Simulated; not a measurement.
```yaml
crystal:
  periodic: [false, false, false]
  atoms:
    - {symbol: Cu, position_ang: [0.006525, 0.014002, -0.296060]}
    - {symbol: C, position_ang: [0.295520, 0.600028, 1.686845]}
    - {symbol: C, position_ang: [-0.312663, -0.637544, 1.652261]}
    - {symbol: H, position_ang: [1.388901, 0.700856, 1.795739]}
    - {symbol: H, position_ang: [-0.292660, 1.527187, 1.796080]}
    - {symbol: H, position_ang: [-1.408028, -0.742210, 1.734796]}
    - {symbol: H, position_ang: [0.273730, -1.568668, 1.734481]}
    - {symbol: C, position_ang: [0.006780, 0.018036, -2.219129]}
    - {symbol: H, position_ang: [-1.021594, 0.018847, -2.640858]}
    - {symbol: H, position_ang: [0.545109, -0.858953, -2.639535]}
    - {symbol: H, position_ang: [0.518380, 0.928419, -2.604639]}
basis:
  gaussian: {orbitals: def2-mTZVP, point_charges: [{charge: -1.00, position_ang: [4.793, 0.398, 0.234]}]}
hamiltonian: {xc: {name: BLYP}, dispersion: d3bjatm, pseudopotentials: {relativity: scalar}}
scf: {omitted_lower_state_checks: [starts]}
output: {forces: true}
```

```sh
$ dft run in.yaml --threads 4 --pin off --events-out ev --progress --plain --max-ram 3916MiB
```

Output, abridged:

```
Functional definition: BLYP
1239 factors; their error is unknown
mean field evaluation 1: about -48160.2456 eV, gradient 9.5e1 eV
mean field evaluation 2: about -48119.4754 eV, gradient 1.6e2 eV
mean field evaluation 4: about -48180.0571 eV, gradient 2.8e1 eV
mean field evaluation 8: about -48181.1985 eV, gradient 4.2e-1 eV
mean field evaluation 16: about -48181.1143 eV, gradient 1.8e-3 eV
mean field -48181.11429112 eV, -1770.6232918664 hartree, gradient 1.1e-5 eV, S^2 0.000000; 0 other end points of the search recorded, 0 dependent functions left out
reference -48181.11469107 eV, -1770.6233065643 hartree; 27, 27 occupied and 84, 84 virtual orbitals, 1239 factors
Total energy: -48181.52658998 eV, -1770.6384435701 hartree
Relativity: scalar
Atom 0 at     0.006525     0.014002    -0.296060 Å, force     0.139095     0.003833    -0.198625 eV/Å
Atom 1 at     0.295520     0.600028     1.686845 Å, force     0.229335     0.150042     0.196973 eV/Å
Atom 2 at    -0.312663    -0.637544     1.652261 Å, force    -0.121273    -0.148817     0.081085 eV/Å
Atom 3 at     1.388901     0.700856     1.795739 Å, force    -0.352437    -0.043689    -0.127676 eV/Å
Atom 4 at    -0.292660     1.527187     1.796080 Å, force     0.180854    -0.344611    -0.025545 eV/Å
Atom 5 at    -1.408028    -0.742210     1.734796 Å, force     0.379229     0.012167     0.005533 eV/Å
Atom 6 at     0.273730    -1.568668     1.734481 Å, force    -0.198453     0.371092    -0.007193 eV/Å
Atom 7 at     0.006780     0.018036    -2.219129 Å, force    -0.148209     0.026982    -0.435718 eV/Å
Atom 8 at    -1.021594     0.018847    -2.640858 Å, force     0.230256    -0.010956     0.052509 eV/Å
Atom 9 at     0.545109    -0.858953    -2.639535 Å, force    -0.129515     0.263786     0.177567 eV/Å
Atom 10 at     0.518380     0.928419    -2.604639 Å, force    -0.110684    -0.284822     0.177912 eV/Å
Dipole moment:     0.260944     0.040626     0.746694 e Å
Checks for a lower state left out: starts
```

It took 1.6 s on 4 threads of Arm Neoverse V1 on a shared host.
